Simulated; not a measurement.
A geometry optimisation was started from the structure below. BH2 (intended: SMILES [BH2]), bond B1-H3 stretched by 0.5 A.

```xyz
3

B     -0.1442     0.4091     0.0339
H     -1.1956    -0.0795     0.0101
H      1.3399    -0.3296    -0.0441
```
Charge 0, spin multiplicity 2.

**Question.** What does the optimisation end at, by PBE-D3(BJ)/def2-TZVP, unrestricted as run?

**Answer.** After 6 energy evaluations the energy has fallen by 28.7 kcal/mol and the intended bonds are there. Against the start: Newly counted as bonds: B1–H3 (1.66 → 1.20 Å). The end point (C2v): minimum.

Final geometry:
Distances (Å): B1–H2 1.198, B1–H3 1.198; angles (°): H2–B1–H3 129.6.

At the end point <S²> = 0.75. Bonds are judged by distance (1.2 times the sum of covalent radii, 1.32 for bridging hydrogen, 1.5 where pieces are held stiffly; atoms across a flat four-ring of two O, N, S or halogen bridges, and doubly bridged s-block atoms, are not joined).
